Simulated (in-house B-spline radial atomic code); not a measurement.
Inner levels of radium as electrons are removed. A shift is the extra binding of the orbital against the neutral atom ([Rn] 7s2). The density at the nucleus is averaged over the nuclear charge. Computed with a B-spline radial code for spherical atoms: Dirac-Hartree-Fock, jj configuration that fills j = l - 1/2 first, finite nuclei.

A number in brackets counts the electrons of a j subshell.

| ion | configuration | shift of 3p3/2 (eV) | shift of 2p3/2 (eV) | shift of 3s1/2 (eV) | radius of 3p3/2 (bohr) | radius of 2p3/2 (bohr) | radius of 3s1/2 (bohr) | Σ<r²> (bohr²) | change of density at nucleus (bohr⁻³) |
| --- | --- | --- | --- | --- | --- | --- | --- | --- | --- |
| Ra54+ | [Ar] 3d10 4s2 4p1/2(2) 4p3/2(2) | 2824.76 | 2979.51 | 2843.85 | 0.16167 | 0.058806 | 0.15451 | 1.1645 | 7141.31 |
| Ra55+ | [Ar] 3d10 4s2 4p1/2(2) 4p3/2(1) | 2911.71 | 3079.17 | 2932.44 | 0.1615 | 0.058795 | 0.15439 | 1.0374 | 8146.06 |
| Ra56+ | [Ar] 3d10 4s2 4p1/2(2) | 2999.29 | 3179.72 | 3021.69 | 0.16134 | 0.058783 | 0.15427 | 0.91247 | 9165.2 |
| Ra57+ | [Ar] 3d10 4s2 4p1/2(1) | 3094.27 | 3289.17 | 3117.04 | 0.16111 | 0.058763 | 0.15411 | 0.80487 | 7987.61 |
| Ra58+ | [Ar] 3d10 4s2 | 3189.95 | 3399.61 | 3213.11 | 0.16087 | 0.058743 | 0.15394 | 0.69913 | 6773.35 |
| Ra59+ | [Ar] 3d10 4s1 | 3283.88 | 3506.84 | 3305.39 | 0.16065 | 0.058727 | 0.15395 | 0.59212 | -14307.4 |
| Ra60+ | [Ar] 3d10 | 3378.41 | 3614.9 | 3398.26 | 0.16043 | 0.058711 | 0.15385 | 0.48671 | -35807.8 |
| Ra61+ | [Ar] 3d3/2(4) 3d5/2(5) | 3522.47 | 3809.4 | 3548.66 | 0.15969 | 0.058658 | 0.15328 | 0.45821 | -34100.9 |
| Ra62+ | [Ar] 3d3/2(4) 3d5/2(4) | 3667.78 | 4005.92 | 3700.27 | 0.15895 | 0.058604 | 0.15271 | 0.4304 | -32364.8 |
| Ra63+ | [Ar] 3d3/2(4) 3d5/2(3) | 3814.33 | 4204.48 | 3853.08 | 0.15822 | 0.058549 | 0.15214 | 0.40327 | -30599.6 |
| Ra64+ | [Ar] 3d3/2(4) 3d5/2(2) | ? | ? | ? | ? | ? | ? | ? | ? |
| Ra65+ | [Ar] 3d3/2(4) 3d5/2(1) | 4111.18 | 4607.63 | 4162.34 | 0.15676 | 0.058435 | 0.15101 | 0.35096 | -26981.6 |
| Ra66+ | [Ar] 3d3/2(4) | ? | ? | ? | ? | ? | ? | ? | ? |
| Ra67+ | [Ar] 3d3/2(3) | 4420.02 | 5030.35 | 4478.69 | 0.15526 | 0.058323 | 0.14985 | 0.30227 | -23070.7 |
| Ra68+ | [Ar] 3d3/2(2) | 4579.88 | 5250.71 | 4639.86 | 0.15447 | 0.058268 | 0.14927 | 0.27937 | -20979.4 |
| Ra69+ | [Ar] 3d3/2(1) | ? | ? | ? | ? | ? | ? | ? | ? |
| Ra70+ | [Ne] 3s2 3p6 | 4903.49 | 5698.12 | 4965.9 | 0.15292 | 0.058155 | 0.1481 | 0.2352 | -16696.2 |

Q: Fill in the row of Ra64+.

A: shift of 3p3/2 (eV): 3962.13; shift of 2p3/2 (eV): 4405.05; shift of 3s1/2 (eV): 4007.11; radius of 3p3/2 (bohr): 0.15749; radius of 2p3/2 (bohr): 0.058492; radius of 3s1/2 (bohr): 0.15157; Σ<r²> (bohr²): 0.37679; change of density at nucleus (bohr⁻³): -28805.2.

Q: Fill in the row of Ra66+.

A: shift of 3p3/2 (eV): 4261.47; shift of 2p3/2 (eV): 4812.23; shift of 3s1/2 (eV): 4318.76; radius of 3p3/2 (bohr): 0.15604; radius of 2p3/2 (bohr): 0.058376; radius of 3s1/2 (bohr): 0.15044; Σ<r²> (bohr²): 0.32573; change of density at nucleus (bohr⁻³): -25128.5.

Q: Fill in the row of Ra69+.

A: shift of 3p3/2 (eV): 4741.04; shift of 2p3/2 (eV): 5473.3; shift of 3s1/2 (eV): 4802.26; radius of 3p3/2 (bohr): 0.1537; radius of 2p3/2 (bohr): 0.058212; radius of 3s1/2 (bohr): 0.14869; Σ<r²> (bohr²): 0.25702; change of density at nucleus (bohr⁻³): -18854.7.

Cost: 18 timed runs behind this needed 0.19 to 3.2 s of wall time each (median 0.39 s), on one thread (processor not recorded).
